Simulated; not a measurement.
This geometry of CH5ClGeSSi (10 atoms, charge 0, multiplicity 1) is a first-order saddle point.

Method: RKS PBE-D4/def2-SVP.

```xyz
10
Properties=species:S:1:pos:R:3
C -1.207 -0.949 0.282
Si 0.453 -0.209 0.763
S 2.067 -0.479 -0.566
Ge 0.875 1.942 -0.344
Cl -0.590 1.931 -2.023
H -1.185 -2.054 0.369
H -2.000 -0.559 0.952
H -1.443 -0.667 -0.762
H 0.785 -0.311 2.224
H 2.328 1.303 -0.891
```

Problem. Which two structures does it join? (They come from a converged band through this point; their orientation in space is the band's.)

Solution. Bonds broken: Ge4–H10. Bonds formed: S3–H10.

Initial state:

```xyz
10
Properties=species:S:1:pos:R:3
C -1.324 -1.003 0.403
Si 0.409 -0.347 0.697
S 1.898 -0.719 -0.840
Ge 1.117 1.439 -0.598
Cl -0.144 2.030 -2.290
H -1.341 -2.108 0.504
H -2.032 -0.571 1.140
H -1.655 -0.734 -0.619
H 0.878 -0.494 2.117
H 2.279 2.455 -0.511
```

Final state:

```xyz
10
Properties=species:S:1:pos:R:3
C -1.173 -0.945 0.298
Si 0.199 0.290 0.679
S 1.875 -0.065 -0.844
Ge 0.669 2.312 -0.642
Cl -0.853 1.685 -2.199
H -0.810 -1.992 0.334
H -1.986 -0.826 1.044
H -1.585 -0.724 -0.706
H 0.867 -0.008 2.001
H 2.878 0.221 0.037
```

Problem. How far does it lie above each of them?

Solution. 0.73 eV above the first and 0.59 eV above the second. This is the barrier of this one path; another mechanism may lie lower. The orbitals stay closed-shell, which can raise the energy where a bond breaks towards radicals; this wasn't checked here.

The run took 3.8 min on 2 threads of Arm Neoverse V1, with other jobs on the host, peak memory 0.19 GiB.
